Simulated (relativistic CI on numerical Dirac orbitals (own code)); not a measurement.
Calculated at this level of theory: Dirac-Coulomb-Breit CI, separate exchange-only KLI orbitals for each configuration, model QED, unscaled Slater integrals (own radial code, finite nucleus).

The strongest absorption lines from the ground level of an ion, among the configurations computed and to levels below about 485 eV (vacuum wavelength in nm, gf): 3.9605 (1.3), 3.9811 (1.3), 5.6806 (2.8), 5.6822 (3.6), 5.6962 (5.9), 5.7272 (5), 7.3760 (1.9), 8.6827 (5.1).

Which ion is it?
A. Th XXV
B. Cm XXIX
C. Cm XXXIII
D. Cm XXXI

D. Cm XXXI has 66 electrons and the ground level 4f¹⁴5s²5p⁴ ³P2; the strongest line goes to 4f¹⁴5s²5p³5d ³P°2. The pattern of lines fixes the number of electrons, and along that sequence the line energies rise steadily with the charge (about as its square where n changes within one kind of shell, about linearly where n is kept but much faster in heavy ions where fine structure, which grows about as Z⁴, sets the gap, and irregularly where shells cross), which fixes Z. Configurations outside the model, such as inner-shell arrays, can give stronger lines. At this charge energies of transitions that change n are usually good to better than 1 %, and those within a shell (Δn = 0) to a few per cent.

LS names give the leading component of a level, which can be under half, so a name can repeat, a term be missing and a line seem to break the LS rules.

The run behind this took 0.83 s of wall time on one thread of Arm Neoverse V2. The host was shared, so the time is rough.
